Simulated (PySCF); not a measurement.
**Structure from NMR data**

The spectra below were simulated for a compound C$_{5}$H$_{8}$F$_{3}$OP.

1H NMR (300 MHz, computed): δ 2.88 (m, 2H), 2.83 (m, 1H), 2.59 (m, 2H), 1.57 (m, 3H).

13C{1H} NMR (computed): δ 137.9 (C), 41.3 (CH2, 2C), 30.6 (CH), 20.7 (CH3).

[PySCF 2.14.0 with density-fitted response routines: NMR shieldings at PBE0/pcSseg-1/GIAO; GFN2-xTB structure; fast rotation and ring inversion assumed for equivalent nuclei; single conformer; relativity neglected; in vacuum]

δ = σ(ref) − σ, references computed at the same level: TMS for 1H (31.72 ppm), 13C (186.93 ppm).

Choose the structure that fits.
A. C/C=C/[P@@](C)(=O)C(F)(F)F
B. C[P@]1(=O)C[C@H](C(F)(F)F)C1
C. C[C@H]1C[P@](=O)(C(F)(F)F)C1

Answers

B. 

1. 4 carbon signals for 5 carbons: some carbons are equivalent by symmetry or fast rotation.
2. Carbon types of the structure: 1 × C, 1 × CH, 2 × CH2, 1 × CH3, which accounts for all hydrogens.
3. δC 137.9: CF3 carbon; 3 electronegative neighbours deshield it.
4. δC 41.3: sp3 CH2 bonded to P.
5. δC 30.6: sp3 CH in a ring; aliphatic region, no heteroatom directly attached.
6. δC 20.7: methyl carbon bonded to P.
7. δH 2.88, 2.59: hydrogen on an sp3 CH2 bonded to P.

The others: C/C=C/[P@@](C)(=O)C(F)(F)F would give 5 carbon signals, not 4; C[C@H]1C[P@](=O)(C(F)(F)F)C1 has carbons computed at 131.7, 47.8, 25.9, 20.0.

Splittings by 19F and 31P in the carbon and heteronuclear signals aren't shown, as no couplings were computed. Shifts are as computed. Against solution values, carbons near 30 ppm lie about +3 ppm off and those near 130 ppm about +5 ppm. Of 1211 compounds with measured shifts, 218 miss one by over three times the rms of a fit or turn the order of signals round; such compounds aren't used in these exercises. No couplings were computed; multiplicities are counted from neighbouring protons, with m where these are inequivalent, close in shift, in a saturated or five-membered ring or joined by F or P, and br s for small geminal =CH2 splittings.

Cost: 3 timed runs behind this (PBE0/pcSseg-1 NMR shielding; inputs of 18 atoms) needed 38 s to 1.9 min of wall time each, on one thread of Arm Neoverse V1 or Intel Xeon Platinum 8581C (where recorded). Some hosts were shared with other jobs, which can slow a run.
